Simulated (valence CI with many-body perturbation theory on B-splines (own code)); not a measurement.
Level structure of Cf XCII

Computed by relativistic CI+MBPT: five valence electrons over a frozen Dirac-Fock core [He], radial functions for each j: 9 s, 9 p, 8 d, 6 f, 3 g, 1 h, with the one-electron correlation potential Σ1, the two-electron term Σ2, the three-electron term Σ3, Breit, model QED; selected CI, second order for the rest (own B-spline code, finite nucleus).

No measured spectrum was set against this ion. As an estimate, large intervals hold to a few tenths of a per cent, small ones and those within an open d or f shell to about a per cent. Among the levels kept, up to 1500 cm⁻¹ of a level comes from second order outside the variational space, and about a tenth of that is noise between levels of different J, which matters for small intervals.

Levels 46 to 83 of 83, with energies above the lowest level, (2s^2 2p1/2^2 2p3/2) J=3/2. "Leading %" is the weight of the configuration and term that name the level; weights of strongly mixed levels are sums over their largest components and can fall short. In the jj column 3d3/2^4 stands for four electrons in 3d with j = 3/2.

```tsv
No.	Configuration	Term	J	E (Ry)	Leading %	g	Leading jj	Second component
46	2s²2p²3d	⁴F	5/2	1656.6	50	0.927	2s^2 2p1/2 2p3/2 3d3/2 (100 %)	40 % 2s²2p²3d ²F
47	2s²2p²3d	⁴F	3/2	1656.7	43	0.910	2s^2 2p1/2 2p3/2 3d3/2 (100 %)	25 % 2s²2p²3d ²P
48	2s²2p²3d	⁴D	1/2	1657.6	76	0.293	2s^2 2p1/2 2p3/2 3d3/2 (100 %)	16 % 2s²2p²3d ²P
49	2s²2p²3d	²G	7/2	1657.7	58	0.962	2s^2 2p1/2 2p3/2 3d3/2 (100 %)	25 % 2s²2p²3d ²F
50	2s²2p²3d	²D	5/2	1659.1	38	1.090	2s^2 2p1/2 2p3/2 3d3/2 (100 %)	29 % 2s²2p²3d ²F
51	2s²2p²3d	²D	3/2	1659.6	48	1.067	2s^2 2p1/2 2p3/2 3d3/2 (100 %)	19 % 2s²2p²3d ²P
52	2s²2p²3d	²P	1/2	1660.7	40	1.462	2s^2 2p1/2 2p3/2 3d3/2 (100 %)	29 % 2s²2p²3d ⁴P
53	2s2p³3p	⁴D	7/2	1681.5	26	1.333	2s 2p1/2^2 2p3/2 3p3/2 (52 %)	24 % 2s²2p²3d ⁴D
54	2s2p³3p	²P	3/2	1683.3	18	1.422	2s 2p1/2^2 2p3/2 3p3/2 (68 %)	12 % 2s2p³3p ⁴P
55	2s2p³3p	⁴D	7/2	1683.6	23	1.323	2s^2 2p1/2 2p3/2 3d5/2 (53 %)	23 % 2s²2p²3d ⁴F
56	2s²2p²4p	²P°	3/2	1683.6	36	1.318	2s^2 2p1/2^2 4p3/2 (100 %)	19 % 2s²2p²4p ⁴D°
57	2s²2p²3d	²G	9/2	1683.7	66	1.139	2s^2 2p1/2 2p3/2 3d5/2 (100 %)	34 % 2s²2p²3d ⁴F
58	2s²2p²3d	²F	5/2	1684.4	44	1.096	2s^2 2p1/2 2p3/2 3d5/2 (99 %)	17 % 2s²2p²3d ⁴D
59	2s²2p²3d	²P	3/2	1684.6	28	1.323	2s^2 2p1/2 2p3/2 3d5/2 (68 %)	15 % 2s²2p²3d ⁴P
60	2s²2p²3d	²D	5/2	1684.9	22	1.316	2s^2 2p1/2 2p3/2 3d5/2 (52 %)	16 % 2s²2p²3d ⁴P
61	2s²2p²3d	²F	7/2	1686.3	71	1.112	2s^2 2p1/2 2p3/2 3d5/2 (99 %)	13 % 2s²2p²3d ⁴F
62	2s2p³3p	²P	1/2	1686.4	42	1.302	2s 2p1/2^2 2p3/2 3p3/2 (99 %)	21 % 2s2p³3p ⁴P
63	2s²2p²3d	⁴P	5/2	1686.5	17	1.307	2s 2p1/2^2 2p3/2 3p3/2 (52 %)	17 % 2s²2p²3d ²D
64	2s²2p²4d	²D	3/2	1686.8	21	0.847	2s^2 2p1/2^2 4d3/2 (64 %)	20 % 2s²2p²4d ⁴F
65	2s²2p²3d	²P	1/2	1687.8	53	1.286	2s^2 2p1/2 2p3/2 3d5/2 (98 %)	38 % 2s²2p²3d ²S
66	2s²2p²3d	²D	3/2	1687.9	29	0.881	2s^2 2p1/2 2p3/2 3d5/2 (63 %)	17 % 2s²2p²3d ²P
67	2s2p³3d	⁴D°	5/2	1693.2	30	1.194	2s 2p1/2^2 2p3/2 3d3/2 (100 %)	15 % 2s2p³3d ⁶D°
68	2s2p³3p	²D	5/2	1693.3	34	1.242	2s 2p1/2^2 2p3/2 3p3/2 (99 %)	21 % 2s2p³3p ⁴P
69	2s2p³3d	⁴D°	3/2	1693.9	30	1.287	2s 2p1/2^2 2p3/2 3d3/2 (100 %)	20 % 2s2p³3d ⁶D°
70	2s2p³3d	²F°	7/2	1693.9	29	1.162	2s 2p1/2^2 2p3/2 3d3/2 (100 %)	21 % 2s2p³3d ⁴F°
71	2s2p³3d	⁴P°	1/2	1694.7	47	2.086	2s 2p1/2^2 2p3/2 3d3/2 (100 %)	23 % 2s2p³3d ⁶D°
72	2s2p³3p	²P	3/2	1695.3	39	1.210	2s 2p1/2^2 2p3/2 3p3/2 (99 %)	22 % 2s2p³3p ²D
73	2s2p³3p	⁴P	1/2	1695.9	35	1.701	2s 2p1/2^2 2p3/2 3p3/2 (98 %)	27 % 2s2p³3p ²P
74	2s²2p²4d	²D	5/2	1699.0	38	1.186	2s^2 2p1/2^2 4d5/2 (100 %)	17 % 2s²2p²4d ⁴D
75	2s²2p²4f	²F°	5/2	1699.5	26	0.853	2s^2 2p1/2^2 4f5/2 (81 %)	23 % 2s²2p²4f ⁴G°
76	2s2p³3d	²D°	3/2	1703.2	40	0.880	2s 2p1/2^2 2p3/2 3d3/2 (99 %)	21 % 2s2p³3d ⁴F°
77	2s2p³3d	²F°	5/2	1704.4	24	0.894	2s 2p1/2^2 2p3/2 3d3/2 (80 %)	16 % 2s2p³3d ⁴G°
78	2s2p³3d	⁴D°	1/2	1704.6	44	0.594	2s 2p1/2^2 2p3/2 3d3/2 (100 %)	32 % 2s2p³3d ²P°
79	2s²2p²4f	²F°	7/2	1705.6	38	1.129	2s^2 2p1/2^2 4f7/2 (99 %)	17 % 2s²2p²4f ²G°
80	2s2p³3d	⁴F°	9/2	1718.7	52	1.292	2s 2p1/2^2 2p3/2 3d5/2 (100 %)	24 % 2s2p³3d ⁶D°
81	2s2p³3d	⁴D°	5/2	1721.3	29	1.292	2s 2p1/2^2 2p3/2 3d5/2 (100 %)	20 % 2s2p³3d ²D°
82	2s2p³3d	⁴D°	7/2	1721.7	41	1.270	2s 2p1/2^2 2p3/2 3d5/2 (100 %)	18 % 2s2p³3d ²F°
83	2s2p³3d	²D°	3/2	1722.7	32	1.167	2s 2p1/2^2 2p3/2 3d5/2 (99 %)	20 % 2s2p³3d ⁴D°
```

Timing: the run behind this needed 2.4 min (wall time) on one thread of Arm Neoverse V2. The host was shared with other jobs.
